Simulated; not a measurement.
`FC[SiH2][SiH2]F` + `C=N` → `C=N[SiH2]F` + `FC[SiH3]` at 700 K and 1 bar (cleavage of the Si–Si bond).

Program: an electronic-structure code. Geometries: PBE0-D4/def2-TZVP. ΔE: electronic, gas phase. CBS: MP2 limit from def2 TZ/QZ plus the TZ coupled-cluster correction, frozen cores. This one scheme is used for every species. One conformer a species, not always the lowest.

```json
{"species": "`FC[SiH2][SiH2]F`", "CCSD(T)/CBS energy (Eh)": "-819.44343", "H − E (kJ/mol)": "261.8", "S (J/(mol·K))": "503.4"}
{"species": "`C=N`", "CCSD(T)/CBS energy (Eh)": "-94.52360", "H − E (kJ/mol)": "135.6", "S (J/(mol·K))": "268.6"}
{"species": "`C=N[SiH2]F`", "CCSD(T)/CBS energy (Eh)": "-484.08456", "H − E (kJ/mol)": "192.5", "S (J/(mol·K))": "390.9"}
{"species": "`FC[SiH3]`", "CCSD(T)/CBS energy (Eh)": "-429.90570", "H − E (kJ/mol)": "197.7", "S (J/(mol·K))": "370.6"}
```

H − E and S are ideal-gas, rigid-rotor, harmonic terms from PBE0-D4/def2-TZVP, for one conformer and one mirror image of each species. 1 Eh = 2625.50 kJ/mol, R = 8.31446 J/(mol·K).

Q: By hand: ΔE, ΔH, ΔS and ΔG.

A: ΔE = (-484.08456) + (-429.90570) − (-819.44343) − (-94.52360) = -0.02323 Eh = -61.0 kJ/mol. Δ(H − E) = 192.5 + 197.7 − 261.8 − 135.6 = -7.2, so ΔH = -68.2 kJ/mol. ΔS = 390.9 + 370.6 − 503.4 − 268.6 = -10.5 J/(mol·K). ΔG = -68.2 − 700 × (-10.5)/1000 = -60.9 kJ/mol.

Q: By hand: the equilibrium constant, and the temperature at which ΔG would vanish if ΔH and ΔS stayed fixed.

A: log₁₀ K = −ΔG/(RT ln 10) = 4.5. ΔG = 0 at ΔH/ΔS = 6495 K, far beyond where these terms or the molecules hold.

The number of gas molecules stays the same, so ΔS is small and ΔH decides. A doubt of 5 kJ/mol in ΔE shifts log₁₀ K by 0.4 here. Other conformers and mirror images would add mixing entropy, several J/(mol·K) or more a flexible species. Modes under 60 cm⁻¹, often nearly free rotors, make the harmonic entropy too high. These are equilibria of isolated gas molecules and say nothing of rates. Largest T1 diagnostic: 0.013 (customary marks: 0.02 for closed shells, 0.045 for open ones).

Wall times of runs on species here (5 to 11 atoms): PBE0-D4/def2-TZVP relaxation (4 runs), 8.5 to 61 s each; PBE0-D4/def2-TZVP vibrational analysis (4 runs), 11 s to 3.8 min each. They ran on 2 to 4 threads of Arm Neoverse N1 or Arm Neoverse V2 (where recorded). Some hosts were shared, so the times are rough. The program was a development build.
